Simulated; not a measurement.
Values are calculated unless marked as measured or tabulated.
Q: These are the eigenvalues of the occupied orbitals of an atom or ion with whole-number occupations (eV). Level of theory: scalar-relativistic Kohn-Sham, LDA (Slater exchange, VWN5 correlation), spin-polarised, spherical densities, finite nucleus; Fermi nuclear charge, rms radius of each element as measured or else 0.836 A^(1/3) + 0.57 fm (a radial shooting solver on a logarithmic mesh with Libxc functionals).

orbital  eigenvalue
1s up     -128076.9
1s down   -128076.6
2s up     -26492.30
2s down   -26486.27
2p up     -22273.40
2p down   -22268.04
3s up     -8747.931
3s down   -8743.813
3p up     -7577.372
3p down   -7572.939
3d up     -6630.713
3d down   -6625.088
4s up     -3978.093
4s down   -3964.718
4p up     -3554.319
4p down   -3541.215
4d up     -3179.803
4d down   -3166.601

Which element is it, and in what charge state? The configuration may be excited. Open shells, if any, are filled with parallel spins first.

A: Z = 95, americium, charge +53: Am53+ in [Kr] 4d6. The list shows which subshells hold electrons but not how many an open one holds; the 1s level, -4706.7 hartree, gives Z - s = 97.0 by -(Z - s)^2/2, which with screening and relativity narrows Z to a few neighbours, and the depths of the outer levels then fix element, charge and occupations together.

Cost: the run behind this took 0.17 s on one thread (processor not recorded).
